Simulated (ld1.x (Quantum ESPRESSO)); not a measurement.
PBEsol ultrasoft dataset for cadmium, fully relativistic all-electron reference.

| Property | Result |
| --- | --- |
| Element | Cd (Z = 48) |
| Generator | ld1.x (Quantum ESPRESSO) 7.5 |
| Type | ultrasoft |
| Functional | PBEsol |
| Relativity | fully relativistic |
| Frozen core | [Ar] 3d10 |
| Valence charge | 20 |
| Reference configuration | 4s2 4p6 4d10 5s2 5p0 |
| Partial waves | 4s (bound): rcut 1.25, rcutus 1.40 bohr; 5s (bound): rcut 1.25, rcutus 1.40 bohr; 4p (bound): rcut 1.30, rcutus 1.50 bohr; 5p (bound, empty): rcut 1.30, rcutus 1.50 bohr; 4d (bound): rcut 1.85, rcutus 2.10 bohr; 4d channel at 0.25 Ry: rcut 1.85, rcutus 2.10 bohr |
| Local potential | all-electron potential smoothed inside 1.15 bohr (lloc = -1) |
| Core correction | a·sin(br)/r model core, default radius (core density twice the valence density) |
| Augmentation charge | PSQ, inside the norm-conserving radii |

Open shells are filled in proportion to 2j + 1 (rel_dist='average').

Does the generator finish with these settings?

Yes, a potential is produced and its reference levels are reproduced.

Is the overlap operator S = 1 + Σ q|β⟩⟨β| positive definite (Bessel basis up to 400 Ry)?

No: its lowest eigenvalue is -17.445, in the d3/2 channel, so the generalised eigenproblem breaks down once the basis is large enough.

Test run stopped at test 1 of 7 (negative rho).

The ghost test of this file was not conclusive. Its overlap operator is not positive definite in a basis up to 400 Ry (lowest eigenvalue p1/2 -0.08, p3/2 -0.05, d3/2 -17.44, d5/2 -8.68), so the file is unfit for use: the generalised eigenproblem breaks down once the basis is large enough, and its test numbers describe a broken file.

The calculation behind this took 1.5 s of wall time on one thread (processor not recorded).
